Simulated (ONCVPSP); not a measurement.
Which change was made? (Md, ONCV)

```json
{
 "Element": "mendelevium (Md)",
 "Generator": "ONCVPSP 4.0.1",
 "Type": "optimised norm-conserving Vanderbilt (ONCV)",
 "Functional": "PBEsol",
 "Relativity": "scalar-relativistic",
 "Frozen core": "[Xe] 4f14 5d10",
 "Valence charge": "23",
 "Reference configuration": "5f13 6s2 6p6 7s1 (charge +1)",
 "Partial waves": "6s+7s: rc 2.00 bohr, ncon 4, nbas 8, qcut 7.1 1/bohr, 2 projectors; 6p: rc 2.55 bohr, ncon 4, nbas 7, qcut 6.4 1/bohr, 1 projector; d scattering state at 0.33 Ha: rc 2.00 bohr, ncon 3, nbas 7, qcut 5.3 1/bohr, 2 projectors, debl 3.1 Ha; 5f: rc 1.00 bohr, ncon 3, nbas 6, qcut 12.2 1/bohr, 1 projector",
 "Local potential": "polynomial inside 1.00 bohr (lpopt 3, dvloc0 -1 Ha)",
 "Core correction": "Teter function, fcfact 5.5, rcfact 1.45"
}
```

In the d channel the program set the typed energies aside and used 0.050, 3.150 Ha.

Cutoffs, loose and tight: the cutoffs (Ha) at which the residual kinetic energy of the hardest occupied pseudo-wave falls to 1 and 0.1 mHa per electron. They do not see the model core or the augmentation charge, which bear on the density cutoff. Test errors are all-electron minus pseudo excitation energies from the reference, over the configurations 5f13 6s2 6p6 7s2; 5f13 6s2 6p6 7s0; 5f12 6s2 6p6 7s0; 5f12 6s2 6p6 7s2; variants that change the core or the reference have their own tests.

The base gives: outcome: generated, projector energies reset by the program; cutoff, loose: 77 Ha; cutoff, tight: 169 Ha; bound ghosts: s, p; GHOST(+) flags above zero: d; largest test error (meV): +16.

Task: After one change the result is: outcome: failed: ERROR pspot: first pseudo wave function has node, program will stop. Which change was it?
A. functional Wu-Cohen
B. s: qcut 9; p: qcut 8.1; d: qcut 6.7; f: qcut 15.5
C. local potential polynomial inside 1.00 bohr (lpopt 3, dvloc0 6.5 Ha)
D. p: rc 1.7

Result: B. The others give: p: rc 1.7 → outcome: generated, projector energies reset by the program; cutoff, loose: 77 Ha; cutoff, tight: 169 Ha; bound ghosts: s, p; GHOST(+) flags above zero: d; largest test error (meV): -23 | functional Wu-Cohen → outcome: generated, projector energies reset by the program; cutoff, loose: 77 Ha; cutoff, tight: 169 Ha; bound ghosts: s, p; GHOST(+) flags above zero: d; largest test error (meV): -15 | local potential polynomial inside 1.00 bohr (lpopt 3, dvloc0 6.5 Ha) → outcome: generated, projector energies reset by the program; cutoff, loose: 77 Ha; cutoff, tight: 169 Ha; bound ghosts: s, p; GHOST(+) flags above zero: d; largest test error (meV): +212.

Cost: 5 timed runs behind this (1 unconverged or failed) lasted 0.33 to 7.1 s of wall time each (median 6 s), on one thread (processor not recorded).
